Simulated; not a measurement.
**Question.** Name a neutral molecule of C, N, O, Si and H with LUMO energy (B3LYP/def2-TZVPP) between -1.70 and -1.40 eV and LUMO energy (PBE0/def2-TZVPP) between -1.40 and -1.10 eV (PBE0-D4/def2-TZVP geometry).

**Answer.** `CN[SiH2]C=O` (-1.60 eV, -1.34 eV); `N=C1O[SiH2]1` (-1.56 eV, -1.32 eV); `OC1N=C1[SiH3]` (-1.42 eV, -1.19 eV); `O[SiH]1C=N[SiH2]1` (-1.60 eV, -1.39 eV); `C=N[SiH2][SiH2]O` (-1.53 eV, -1.29 eV). Other molecules can fit too; these were computed, each in one conformer that needn't be the lowest.

B3LYP here is the variant with VWN-RPA as its local correlation; programs differ in this.

Wall-clock times of runs on species here: PBE0-D4/def2-TZVP vibrational analysis (3 runs), 75 s to 3.2 min each. They ran on 2 to 4 threads of various Arm Neoverse processors. Shared hosts; development build.
